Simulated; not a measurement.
A structure relaxed at PBE-D4/def2-SVP, charge 0, singlet:

```xyz
18

Cu    1.8399   -0.4783   -0.8901
C     0.1773   -0.0483   -0.0883
N    -0.2147   -0.2684    1.2054
C     0.6348   -0.8999    2.2033
C    -1.5049    0.1865    1.4286
C    -1.9446    0.7106    0.2394
N    -0.9066    0.5573   -0.6663
C    -0.9418    0.9765   -2.0589
H     0.8275   -0.2090    3.0479
H     0.1644   -1.8264    2.5881
H     1.5948   -1.1546    1.7158
H    -2.0022    0.1034    2.3998
H    -2.8999    1.1729   -0.0275
H     0.0355    0.7236   -2.5116
H    -1.7453    0.4463   -2.6076
H    -1.1065    2.0696   -2.1347
C     3.4776   -0.8985   -1.6745
N     4.5149   -1.1632   -2.1688
```

(1) Give its formula, name or SMILES and point group.

(2) Summarise the bond lengths by kind (pairs closer than 1.2 times the sum of covalent radii, bridged metal pairs left out).

## Answers

(1) Cu(IMe)(CN) (C6H8CuN3). Point group C2v (tolerance 0.1 Å).

(2) 7 × C–N 1.18 to 1.45 Å; 2 × C–Cu 1.86 to 1.90 Å; 1 × C–C 1.37 Å; 8 × C–H 1.09 to 1.11 Å. The metal has 2 neighbours: C 1.90 Å, C 1.86 Å.

The PBE-D4/def2-SVP relaxation behind this (18 atoms in its input) took 16 s of wall time on one NVIDIA H100 GPU, with 2 threads of AMD EPYC 7R13. The host and GPU were shared, so the time is rough. The program was a development build.
